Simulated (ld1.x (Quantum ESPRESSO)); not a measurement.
Building the PAW potential for Ni (Z = 28) (LDA (PZ), scalar-relativistic).

Ni, PAW, made with ld1.x (Quantum ESPRESSO) 7.5 (LDA (PZ), scalar-relativistic). Core [Ne], reference 3s2 3p6 3d8.5 4s1.5 4p0. Waves: 3s (bound): rcut 1.15, rcutus 1.25 bohr; 4s (bound): rcut 1.15, rcutus 1.25 bohr; 3p (bound): rcut 1.10, rcutus 1.25 bohr; 4p (bound, empty): rcut 1.10, rcutus 1.25 bohr; 3d (bound): rcut 1.10, rcutus 1.55 bohr; 3d channel at -0.15 Ry: rcut 1.10, rcutus 1.55 bohr; 4f channel at 0.3 Ry: rcut 1.10, rcutus 1.45 bohr; 4f channel at 2.3 Ry: rcut 1.10, rcutus 1.45 bohr. Local part: all-electron potential smoothed inside 1.25 bohr (lloc = -1). Core correction: Bessel-smoothed model core, default radius (core density twice the valence density). Augmentation charge: BG, radius 0.85 bohr.

All-electron outer shells of the reference configuration (LDA (PZ), scalar-relativistic, ld1.x):

| shell | level (eV) | outermost node (bohr) | outermost maximum (bohr) |
| --- | --- | --- | --- |
| 2s | -976.82 | 0.07 | 0.21 |
| 2p | -841.18 | – | 0.16 |
| 3s | -107.80 | 0.30 | 0.64 |
| 3p | -68.62 | 0.27 | 0.65 |
| 3d | -6.85 | – | 0.63 |
| 4s | -5.27 | 0.92 | 2.27 |
| 4p | -1.08 | 1.01 | 3.34 |

Does the generator finish with these settings?

Yes, a potential is produced and its reference levels are reproduced.

Is the overlap operator S = 1 + Σ q|β⟩⟨β| positive definite (Bessel basis up to 400 Ry)?

No: its lowest eigenvalue is -0.007, in the s channel, so the generalised eigenproblem breaks down once the basis is large enough.

Its largest configuration-test error is +30 meV (3s2 3p6 3d8 4s2 4p0). Test run stopped at test 5 of 9 (negative rho).

The ghost test of this file was not conclusive. Its overlap operator is not positive definite in a basis up to 400 Ry (lowest eigenvalue s -0.01), so the file is unfit for use: the generalised eigenproblem breaks down once the basis is large enough, and its test numbers describe a broken file.

Time and hardware: the run behind this took 2.1 s of wall time on one thread (processor not recorded).
